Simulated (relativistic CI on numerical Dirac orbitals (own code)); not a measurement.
Ions with 16 electrons, Cm80+ to Lr87+

Computed by Dirac-Coulomb-Breit CI, orbitals from a KLI potential per configuration, model QED (radiative potential, 1s self-energy scaled to tabulated hydrogen-like ionisation energies), unscaled Slater integrals (own radial code, finite nucleus).

CI space (outside the closed core [Ne]): 3s²3p⁴, 3s3p⁵, 3p⁶, 3s²3p³3d, 3s3p⁴3d, 3s²3p²3d², 3s²3p3d³, 3s3p²3d³. Double excitations out of closed p, d and f shells are left out; levels of such configurations are missing from the list, as are those of other unlisted configurations, and high levels can miss mixing partners.

Energies above each ion's lowest level, in eV. Levels are followed by their leading LS label, which can pass from one level to another where the coupling changes.

| Ion | 3s²3p⁴ ³P2 | 3s²3p⁴ ¹S0 | 3s²3p³3d ³D°2 | 3s²3p³3d ³F°3 | 3s²3p³3d ³D°1 | 3s²3p³3d ³P°0 | 3s²3p³3d ³F°4 |
| --- | --- | --- | --- | --- | --- | --- | --- |
| Cm80+ | 0 | 28.091 | 331.62 | 344.18 | 344.74 | 345.44 | 602.67 |
| Bk81+ | 0 | 28.485 | 336.09 | 348.79 | 349.4 | 350.12 | 620.07 |
| Cf82+ | ? | ? | ? | ? | ? | ? | ? |
| Es83+ | 0 | 29.278 | 345.08 | 358.06 | 358.79 | 359.56 | 656.38 |
| Fm84+ | 0 | 29.678 | 349.6 | 362.73 | 363.51 | 364.31 | 675.3 |
| Md85+ | 0 | 30.08 | 354.15 | 367.41 | 368.25 | 369.09 | 694.76 |
| No86+ | 0 | 30.484 | 358.71 | 372.11 | 373.01 | 373.88 | 714.76 |
| Lr87+ | 0 | 30.89 | 363.3 | 376.84 | 377.8 | 378.7 | 735.32 |

Task: Fill in the row of Cf82+.

Result: 3s²3p⁴ ³P2 0, 3s²3p⁴ ¹S0 28.88, 3s²3p³3d ³D°2 340.57, 3s²3p³3d ³F°3 353.42, 3s²3p³3d ³D°1 354.08, 3s²3p³3d ³P°0 354.83, 3s²3p³3d ³F°4 637.97 (eV).

The lowest level keeps the configuration 3s²3p⁴ and J = 2 throughout.

Between Z = 100 and 103 the energy of 3s²3p⁴ ¹S0 follows a local power law Z^1.4. For orientation: electrostatic splittings inside a shell grow about linearly with the screened charge, excitations that change n as its square, and fine structure as its fourth power; written in Z itself the exponents are larger, since the screened charge grows faster in proportion.

Timing: 8 timed runs behind this took 0.3 to 0.37 s of wall time each (median 0.31 s), on one thread of Intel Xeon 6975P-C (Granite Rapids). The hosts were shared, so the times are rough.
